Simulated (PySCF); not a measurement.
GeI, charge +1, singlet, geometry from GFN2-xTB (a state made from the parent by changing its charge) (core potentials on I). Base run: M062X/def2-SVP in PySCF.

Here is a job for PySCF.
```python
from pyscf import gto, scf, dft, solvent

mol = gto.Mole()
mol.atom = '''
    Ge   -0.000000   -0.000000   -1.525122
    I     0.000000    0.000000    0.920829
'''
mol.basis = 'def2-svp'
mol.ecp = {'I': 'def2-svp'}
mol.charge = 1
mol.spin = 0
mol.verbose = 4
mol.build()

mf = dft.RKS(mol)
mf.xc = 'm062x'
mf.kernel()
```

Base: HOMO-LUMO gap (eV) 6.91.

A changed run: ΔE vs base (kJ/mol) -239.7; HOMO-LUMO gap (eV) 7.09.

### Question
Name the change that produced these shifts.
A. model = IEF-PCM; solvent = 2-propanol; lebedev_order = 11
B. model = IEF-PCM; solvent = 2-propanol; vdw_scale = 1.0
C. model = IEF-PCM; solvent = toluene

### Answer
A, model = IEF-PCM; solvent = 2-propanol; lebedev_order = 11

The base is the gas phase, so ΔE is the electrostatic part of solvation at a fixed geometry, without cavity and dispersion terms.
